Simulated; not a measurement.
Bk1.75+, configuration [Rn] 5f8.25 7s1 (fractional occupations, a model configuration).

Method: Dirac Kohn-Sham, LDA (Slater exchange, Perdew-Wang correlation), spin-unpolarised, spherical densities, point nucleus; open shells are shared between the two j in proportion to 2j + 1; computed with a radial shooting solver on a logarithmic mesh with Libxc functionals.

Energy parts (eV):
| part | energy |
|---|---|
| total | -876549.74 |
| kinetic | 1111272.13 |
| electron-nucleus | -2296744.79 |
| Hartree | 322873.47 |
| exchange-correlation | -13950.56 |

Orbitals (lengths in bohr, moments of r in powers of bohr; r(90%) holds 90 % of the orbital's charge):
| orbital | occ. | eigenvalue (eV) | <1/r> | r(90%) |
|---|---|---|---|---|
| 1s1/2 | 2 | -131930.8 | 136.0 | 0.0234 |
| 2s1/2 | 2 | -25160.29 | 34.78 | 0.0826 |
| 2p1/2 | 2 | -24297.64 | 34.62 | 0.0712 |
| 2p3/2 | 4 | -19300.32 | 24.23 | 0.0858 |
| 3s1/2 | 2 | -6468.746 | 12.55 | 0.201 |
| 3p1/2 | 2 | -6077.677 | 12.43 | 0.193 |
| 3p3/2 | 4 | -4910.176 | 9.673 | 0.220 |
| 3d3/2 | 4 | -4305.834 | 9.580 | 0.196 |
| 3d5/2 | 6 | -4076.602 | 9.057 | 0.203 |
| 4s1/2 | 2 | -1709.153 | 5.384 | 0.421 |
| 4p1/2 | 2 | -1530.625 | 5.266 | 0.422 |
| 4p3/2 | 4 | -1217.879 | 4.315 | 0.475 |
| 4d3/2 | 4 | -938.3778 | 4.143 | 0.479 |
| 4d5/2 | 6 | -882.0485 | 3.958 | 0.494 |
| 4f5/2 | 6 | -513.5244 | 3.712 | 0.492 |
| 4f7/2 | 8 | -498.1942 | 3.643 | 0.499 |
| 5s1/2 | 2 | -400.9941 | 2.431 | 0.848 |
| 5p1/2 | 2 | -328.8567 | 2.317 | 0.883 |
| 5p3/2 | 4 | -249.6102 | 1.955 | 0.998 |
| 5d3/2 | 4 | -144.7900 | 1.736 | 1.12 |
| 5d5/2 | 6 | -132.9997 | 1.663 | 1.16 |
| 5f5/2 | 3.53571 | -20.6566 | 1.143 | 1.87 |
| 5f7/2 | 4.71429 | -19.1118 | 1.109 | 1.94 |
| 6s1/2 | 2 | -70.4272 | 1.019 | 1.88 |
| 6p1/2 | 2 | -49.0379 | 0.9046 | 2.12 |
| 6p3/2 | 4 | -36.2596 | 0.7501 | 2.49 |
| 7s1/2 | 1 | -15.2194 | 0.3839 | 4.68 |

The highest occupied level is 7s1/2 at -15.219 eV. Summed over all electrons, <r^2> = 63.65 bohr^2, which gives a Langevin (diamagnetic) susceptibility term of -50.4 x 10^-6 cm^3/mol. The density falls to 0.001 e/bohr^3 at r = 4.26 bohr.

Time and hardware: the run behind this took 0.31 s of wall time on one thread (processor not recorded).
